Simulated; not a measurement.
Results of a calculation; reference values are marked as such.
Sg3+, configuration [Rn] 5f14 6d3.

Code: a radial shooting solver on a logarithmic mesh with Libxc functionals. Model: Dirac Kohn-Sham, BLYP, spin-unpolarised, spherical densities, point nucleus; open shells fill j = l - 1/2 first.

Energy parts (hartree):
part                        energy
total                  -40828.1403
kinetic                 55856.0141
electron-nucleus      -110762.3811
Hartree                 14709.4917
exchange-correlation     -631.2650

Orbitals (lengths in bohr, moments of r in powers of bohr):
[
 {"orbital": "1s1/2", "occ.": "2", "eigenvalue (hartree)": "-6099.656", "<r>": "0.01081", "<r^4>": "8.677e-08", "<r^2>": "0.0001687", "<1/r>": "165.8", "small-component weight": "1.81e-01"},
 {"orbital": "2s1/2", "occ.": "2", "eigenvalue (hartree)": "-1207.791", "<r>": "0.04451", "<r^4>": "0.00001085", "<r^2>": "0.002426", "<1/r>": "43.45", "small-component weight": "4.39e-02"},
 {"orbital": "2p1/2", "occ.": "2", "eigenvalue (hartree)": "-1168.354", "<r>": "0.03519", "<r^4>": "5.905e-06", "<r^2>": "0.001610", "<1/r>": "43.15", "small-component weight": "4.41e-02"},
 {"orbital": "2p3/2", "occ.": "4", "eigenvalue (hartree)": "-874.4252", "<r>": "0.04757", "<r^4>": "0.00001509", "<r^2>": "0.002764", "<1/r>": "26.91", "small-component weight": "3.45e-02"},
 {"orbital": "3s1/2", "occ.": "2", "eigenvalue (hartree)": "-318.8260", "<r>": "0.1172", "<r^4>": "0.0003884", "<r^2>": "0.01591", "<1/r>": "15.37", "small-component weight": "1.53e-02"},
 {"orbital": "3p1/2", "occ.": "2", "eigenvalue (hartree)": "-301.2110", "<r>": "0.1092", "<r^4>": "0.0003210", "<r^2>": "0.01408", "<1/r>": "15.21", "small-component weight": "1.53e-02"},
 {"orbital": "3p3/2", "occ.": "4", "eigenvalue (hartree)": "-231.0097", "<r>": "0.1313", "<r^4>": "0.0006323", "<r^2>": "0.02008", "<1/r>": "10.88", "small-component weight": "1.25e-02"},
 {"orbital": "3d3/2", "occ.": "4", "eigenvalue (hartree)": "-205.3535", "<r>": "0.1122", "<r^4>": "0.0003854", "<r^2>": "0.01479", "<1/r>": "10.78", "small-component weight": "1.24e-02"},
 {"orbital": "3d5/2", "occ.": "6", "eigenvalue (hartree)": "-192.6091", "<r>": "0.1184", "<r^4>": "0.0004607", "<r^2>": "0.01634", "<1/r>": "10.07", "small-component weight": "1.17e-02"},
 {"orbital": "4s1/2", "occ.": "2", "eigenvalue (hartree)": "-88.63383", "<r>": "0.2521", "<r^4>": "0.007417", "<r^2>": "0.07200", "<1/r>": "6.554", "small-component weight": "5.86e-03"},
 {"orbital": "4p1/2", "occ.": "2", "eigenvalue (hartree)": "-80.44583", "<r>": "0.2487", "<r^4>": "0.007309", "<r^2>": "0.07066", "<1/r>": "6.417", "small-component weight": "5.75e-03"},
 {"orbital": "4p3/2", "occ.": "4", "eigenvalue (hartree)": "-60.89686", "<r>": "0.2898", "<r^4>": "0.01319", "<r^2>": "0.09547", "<1/r>": "4.942", "small-component weight": "4.66e-03"},
 {"orbital": "4d3/2", "occ.": "4", "eigenvalue (hartree)": "-48.63663", "<r>": "0.2821", "<r^4>": "0.01280", "<r^2>": "0.09166", "<1/r>": "4.773", "small-component weight": "4.44e-03"},
 {"orbital": "4d5/2", "occ.": "6", "eigenvalue (hartree)": "-45.31937", "<r>": "0.2934", "<r^4>": "0.01484", "<r^2>": "0.09892", "<1/r>": "4.521", "small-component weight": "4.20e-03"},
 {"orbital": "4f5/2", "occ.": "6", "eigenvalue (hartree)": "-29.17622", "<r>": "0.2738", "<r^4>": "0.01286", "<r^2>": "0.08680", "<1/r>": "4.297", "small-component weight": "3.85e-03"},
 {"orbital": "4f7/2", "occ.": "8", "eigenvalue (hartree)": "-28.22438", "<r>": "0.2791", "<r^4>": "0.01378", "<r^2>": "0.09005", "<1/r>": "4.203", "small-component weight": "3.76e-03"},
 {"orbital": "5s1/2", "occ.": "2", "eigenvalue (hartree)": "-22.23921", "<r>": "0.5053", "<r^4>": "0.1137", "<r^2>": "0.2858", "<1/r>": "2.999", "small-component weight": "2.13e-03"},
 {"orbital": "5p1/2", "occ.": "2", "eigenvalue (hartree)": "-18.76136", "<r>": "0.5177", "<r^4>": "0.1285", "<r^2>": "0.3014", "<1/r>": "2.877", "small-component weight": "2.02e-03"},
 {"orbital": "5p3/2", "occ.": "4", "eigenvalue (hartree)": "-13.42635", "<r>": "0.6018", "<r^4>": "0.2344", "<r^2>": "0.4067", "<1/r>": "2.305", "small-component weight": "1.58e-03"},
 {"orbital": "5d3/2", "occ.": "4", "eigenvalue (hartree)": "-8.50387", "<r>": "0.6470", "<r^4>": "0.3351", "<r^2>": "0.4751", "<1/r>": "2.091", "small-component weight": "1.35e-03"},
 {"orbital": "5d5/2", "occ.": "6", "eigenvalue (hartree)": "-7.73227", "<r>": "0.6741", "<r^4>": "0.3957", "<r^2>": "0.5157", "<1/r>": "1.987", "small-component weight": "1.26e-03"},
 {"orbital": "5f5/2", "occ.": "6", "eigenvalue (hartree)": "-2.13521", "<r>": "0.8520", "<r^4>": "1.360", "<r^2>": "0.8601", "<1/r>": "1.542", "small-component weight": "8.01e-04"},
 {"orbital": "5f7/2", "occ.": "8", "eigenvalue (hartree)": "-1.99909", "<r>": "0.8757", "<r^4>": "1.541", "<r^2>": "0.9105", "<1/r>": "1.498", "small-component weight": "7.64e-04"},
 {"orbital": "6s1/2", "occ.": "2", "eigenvalue (hartree)": "-4.31663", "<r>": "1.080", "<r^4>": "2.412", "<r^2>": "1.302", "<1/r>": "1.274", "small-component weight": "5.59e-04"},
 {"orbital": "6p1/2", "occ.": "2", "eigenvalue (hartree)": "-3.19944", "<r>": "1.179", "<r^4>": "3.561", "<r^2>": "1.560", "<1/r>": "1.150", "small-component weight": "4.66e-04"},
 {"orbital": "6p3/2", "occ.": "4", "eigenvalue (hartree)": "-2.26681", "<r>": "1.431", "<r^4>": "7.786", "<r^2>": "2.296", "<1/r>": "0.9067", "small-component weight": "3.15e-04"},
 {"orbital": "6d3/2", "occ.": "3", "eigenvalue (hartree)": "-1.09232", "<r>": "1.944", "<r^4>": "29.93", "<r^2>": "4.318", "<1/r>": "0.6533", "small-component weight": "1.62e-04"},
 {"orbital": "6d5/2", "occ.": "0", "eigenvalue (hartree)": "-1.02498", "<r>": "2.052", "<r^4>": "36.91", "<r^2>": "4.805", "<1/r>": "0.6151", "small-component weight": "1.44e-04"},
 {"orbital": "7s1/2", "occ.": "0", "eigenvalue (hartree)": "-1.09315", "<r>": "2.575", "<r^4>": "76.76", "<r^2>": "7.363", "<1/r>": "0.4952", "small-component weight": "1.00e-04"},
 {"orbital": "7p1/2", "occ.": "0", "eigenvalue (hartree)": "-0.84484", "<r>": "2.970", "<r^4>": "136.9", "<r^2>": "9.805", "<1/r>": "0.4259", "small-component weight": "7.59e-05"},
 {"orbital": "7p3/2", "occ.": "0", "eigenvalue (hartree)": "-0.70931", "<r>": "3.457", "<r^4>": "246.5", "<r^2>": "13.26", "<1/r>": "0.3631", "small-component weight": "5.95e-05"}
]

The highest occupied level is 6d3/2 at -29.723 eV. The configuration is held as typed, so some empty levels lie below it. The density falls to 0.001 e/bohr^3 at r = 3.62 bohr. Summed over all electrons, <r^2> = 51.29 bohr^2, which gives a Langevin (diamagnetic) susceptibility term of -40.6 x 10^-6 cm^3/mol. For comparison, the ionisation energy in NIST's Atomic Spectra Database is 35.5 eV (semi-empirical). In exact Kohn-Sham theory the highest level is minus the ionisation energy, but local and semilocal functionals leave it too shallow, through self-interaction and a potential that decays too fast; potentials with the right tail come closer.

Beside tabulated values, note that spin-unpolarised runs miss the spin-polarisation part of the exchange energy of open shells.

Cost: the run behind this took 0.19 s on one thread (processor not recorded).
